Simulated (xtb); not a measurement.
xtb input (GFN2-xTB):

```bash
xtb mol.xyz --gfn 2 --ohess tight --chrg 1 --uhf 1
```
mol.xyz:
```
3

Be    -0.03891131    -0.00684615     0.01430767
H      0.53635431    -0.73921712     0.91153837
H     -0.52063094     0.71974049    -0.93161964
```

End of the output:

```
           -------------------------------------------------
          | TOTAL ENERGY               -1.129794461280 Eh   |
          | TOTAL ENTHALPY             -1.117744847307 Eh   |
          | TOTAL FREE ENERGY          -1.138684755012 Eh   |
          | GRADIENT NORM               0.000004949066 Eh/α |
          | HOMO-LUMO GAP               4.667583576925 eV   |
           -------------------------------------------------

------------------------------------------------------------------------
------------------------------------------------------------------------
Note: The following floating-point exceptions are signalling: IEEE_DENORMAL
normal termination of xtb
 total:
 SCF:
 ANC optimizer:
 analytical hessian:
```
